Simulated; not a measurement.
Values are calculated unless marked as measured or tabulated.
N5+, configuration [He].

Code: a radial shooting solver on a logarithmic mesh with Libxc functionals. Model: scalar-relativistic Kohn-Sham, PW91, spin-polarised, spherical densities, point nucleus.

Energy parts (hartree):
total: -44.75825
kinetic: 44.76253
electron-nucleus: -93.66968
Hartree: 8.28895
exchange-correlation: -4.14003

Orbitals (lengths in bohr, moments of r in powers of bohr; <r^-3> diverges for s and p1/2; r(90%) holds 90 % of the orbital's charge):
orbital  occ.  eigenvalue (hartree)  r(90%)  <r^-3>  <1/r>
1s          2             -18.80884   0.407       -  6.691

The highest occupied level is 1s at -511.81 eV. For comparison, the ionisation energy in NIST's Atomic Spectra Database is 552.07 eV (theoretical). In exact Kohn-Sham theory the highest level is minus the ionisation energy, but local and semilocal functionals leave it too shallow, through self-interaction and a potential that decays too fast; potentials with the right tail come closer. The density falls to 0.001 e/bohr^3 at r = 0.94 bohr. Summed over all electrons, <r^2> = 0.1392 bohr^2, which gives a Langevin (diamagnetic) susceptibility term of -0.11 x 10^-6 cm^3/mol.

Cost: the run behind this needed 0.09 s (wall time) on one thread of Arm Neoverse N1. The host was shared, so the time is rough.
